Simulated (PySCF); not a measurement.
NICS in isomers of C7H12NOP.

Definitions: NICS(0) = −σiso at the ring centroid; NICS(1) = −σiso and NICS(1)zz = −σzz at ±1 Å along the ring normal z. Level: GIAO PBE0/pcSseg-1 (PySCF, non-relativistic, gas phase) on the GFN2-xTB geometries, one conformer each. Atom numbers follow the mapped SMILES.

Problem. Order these rings by mean NICS(1)zz, lowest (most negative) first (ppm).
A. ring N6–C7–C8–C9–C10 in `[CH3:1][O:2][CH2:3][P:4]([CH3:5])[n:6]1[cH:7][cH:8][cH:9][cH:10]1`
B. ring C3–C4–P5–C6–O10 in `[CH3:1][CH2:2][c:3]1[cH:4][p:5][c:6]([N:7]([CH3:8])[CH3:9])[o:10]1`
C. ring P5–C6–C7–O8–C9–C10 in `[N:1]#[C:2][CH2:3][CH2:4][P:5]1[CH2:6][CH2:7][O:8][CH2:9][CH2:10]1`

Solution. A (-28.8), B (-17.6), C (3.4).

```tsv
SMILES	ring	NICS(0)	NICS(1)	NICS(1)zz	HOMA	rms pucker (Å)	ring atoms with four or more neighbours
COCP(C)n1cccc1	5-membered ring with N; formal bonds all aromatic	-12.9	-11.0	-28.8	0.85	0.00	0
CCc1cpc(N(C)C)o1	5-membered ring with O and P; formal bonds all aromatic	-9.5	-8.4	-17.6	0.28	0.00	0
N#CCCP1CCOCC1	6-membered ring with O and P; formal bonds all single	-2.9	-2.2	3.4	–	0.28	4
```

NICS(0) gives the same order. The isotropic NICS(1) gives the same order. HOMA uses Krygowski's 1993 parameters; it is left out where a ring has a four-coordinate atom, a triple bond, no multiple bond or a kind of bond without parameters. NICS(1) and NICS(1)zz are means over the two faces.

Timing: 3 timed runs behind this (PBE0/pcSseg-1 NMR shielding; inputs of 22 atoms) needed 54 to 94 s of wall time each, on one thread of Arm Neoverse V1 or Arm Neoverse V2 (where recorded). Some hosts were shared, so the times are rough.
